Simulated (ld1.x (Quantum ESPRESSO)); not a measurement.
# Transferability test, TM potential for N

* Element: N (Z = 7)
* Generator: ld1.x (Quantum ESPRESSO) 7.5
* Type: norm-conserving Troullier–Martins (Kleinman–Bylander form)
* Functional: PBE
* Relativity: non-relativistic
* Frozen core: [He]
* Valence charge: 5
* Reference configuration: 2s2 2p3
* Partial waves: 2s (bound): rc 1.15 bohr; 2p (bound): rc 1.95 bohr; 3d channel at 0.4 Ry: rc 1.50 bohr
* Local potential: all-electron potential smoothed inside 1.45 bohr (lloc = -1)
* Core correction: Bessel-smoothed model core inside 0.85 bohr

Energies are relative to the spin-unpolarised reference configuration 2s2 2p3; without spin polarisation the order of configurations can differ from experiment.

```
valence configuration  charge  ΔE all-electron (eV)  error AE − PS (meV)
              2s2 2p2      +1                13.597                  +35
              2s2 2p1      +2                42.456                 +352
              2s2 2p0      +3                89.541                +1525
              2s1 2p0      +4               167.310                +2472
              2s1 2p4       0                11.477                 -3.1
            2s2 2p2.5    +0.5                 5.096                 +4.7
              2s1 2p3      +1                25.345                  -74
```

Run time: the calculation behind this needed 0.75 s of wall time on one thread (processor not recorded).
